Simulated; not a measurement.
An input meant for Sb₃As⁺, that is AsSbSbSb tetrahedron with one electron fewer (charge 1, doublet).

```yaml
crystal:
  periodic: [false, false, false]
  atoms:
    - {symbol: As, position_ang: [1.255165, 0.729160, 0.641576]}
    - {symbol: Sb, position_ang: [-1.225865, 1.190118, -0.262960]}
    - {symbol: Sb, position_ang: [0.506641, -0.710576, -1.492201]}
    - {symbol: Sb, position_ang: [-0.535931, -1.208702, 1.113595]}
basis:
  gaussian: {orbitals: def2-SVP}
total_charge: 1
magnetization: {spin_polarized: true, initial_magnetization: 1}
hamiltonian: {xc: {name: B97M-V}}
scf: {max_iter: 3}
output: {forces: true}
```

```sh
$ dft run in.yaml --threads 4 --pin off --events-out ev --progress --plain --max-ram 3916MiB
```

Shortened log:

```
Error: invalid value for `basis.gaussian`: such a run doesn't read scf.max_iter; remove what it names
```

In this input the input holds a key that doesn't belong there. The program refused the input.

The calculation behind this (4 atoms in its input) lasted 0.05 s of wall time on 4 threads of Arm Neoverse V2. The host was shared with other jobs. The program was a development build.
